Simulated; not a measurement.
Results of a calculation; reference values are marked as such.
All-electron atom: Pt IV in [Xe] 4f14 5d6.75 6p0.25 (fractional occupations, a model configuration). Code: a radial shooting solver on a logarithmic mesh with Libxc functionals. Model: scalar-relativistic Kohn-Sham, Wu-Cohen GGA, spin-polarised, spherical densities, point nucleus; open shells are filled with parallel spins first (spin-orbit coupling, left out, can overturn this in heavy ions).

Unscreened Slater integrals over Kohn-Sham orbitals (hartree). They are taken over the spin-up orbitals. Empty in this configuration: 6s.

F0(6p,6p): 0.32150
F2(6p,6p): 0.17631
F0(6p,5d): 0.38746
F2(6p,5d): 0.13783
G1(6p,5d): 0.061188
G3(6p,5d): 0.051719
F0(6p,5p): 0.40301
F2(6p,5p): 0.10455
G0(6p,5p): 0.019728
G2(6p,5p): 0.026981
F0(6p,4f): 0.42638
F2(6p,4f): 0.050450
G2(6p,4f): 0.012449
G4(6p,4f): 0.011570
F0(6p,6s): 0.34998
G1(6p,6s): 0.21953
F0(5d,5d): 0.61258
F2(5d,5d): 0.32135
F4(5d,5d): 0.21389
F0(5d,5p): 0.69267
F2(5d,5p): 0.34579
G1(5d,5p): 0.41638
G3(5d,5p): 0.25842
F0(5d,4f): 0.78815
F2(5d,4f): 0.18650
F4(5d,4f): 0.087253
G1(5d,4f): 0.061768
G3(5d,4f): 0.058064
G5(5d,4f): 0.046425
F0(5d,6s): 0.45468
G2(5d,6s): 0.11123
F0(5p,5p): 0.82316
F2(5p,5p): 0.44451
F0(5p,4f): 1.0127
F2(5p,4f): 0.31611
G2(5p,4f): 0.12257
G4(5p,4f): 0.10314
F0(5p,6s): 0.47918
G1(5p,6s): 0.041566
F0(4f,4f): 1.7738
F2(4f,4f): 0.87705
F4(4f,4f): 0.55760
F6(4f,4f): 0.40332
F0(4f,6s): 0.51351
G3(4f,6s): 0.017199
F0(6s,6s): 0.39226

Derived for the open shells (J is the average intra-shell exchange parameter used in DFT+U). 5d: Racah B = F2/49 - 5 F4/441 = 0.004133 hartree, C = 35 F4/441 = 0.01698 hartree, C/B = 4.11, F4/F2 = 0.666, J = (F2 + F4)/14 = 0.03823 hartree. 6p: J = F2/5 = 0.03526 hartree.

Timing: the run behind this took 0.47 s on one thread (processor not recorded).
